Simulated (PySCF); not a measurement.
ClCrO₂, doublet, geometry from GFN2-xTB (such geometries of metal compounds can be far from the true shape) (the multiplicity is a formal guess).

The PySCF input:
```python
from pyscf import gto, scf, dft, solvent

mol = gto.Mole()
mol.atom = '''
    Cr    0.20172473   -0.25750205    0.20399745
    O     1.63746853   -0.59254267   -0.23931680
    O    -0.45906317   -0.91169431    1.43099861
    Cl   -0.83933155    1.07140853   -0.84878784
'''
mol.basis = 'def2-svp'
mol.spin = 1
mol.verbose = 4
mol.build()

mf = dft.UKS(mol)
mf.xc = 'pbe'
mf = mf.PCM()
mf.with_solvent.method = 'IEF-PCM'
mf.with_solvent.eps = 2.3741
mf.with_solvent.vdw_scale = 1.4
mf.kernel()
mf.analyze()
```

Question: What does this run give for the dipole moment, nuclear repulsion energy, total energy?

Answer: 
The dipole moment is 1.28 D, the nuclear repulsion energy is 300.3212 Eh and the total energy is -1654.2386 Eh.

These values belong to the state on which the SCF converged, which isn't shown to be the lowest.
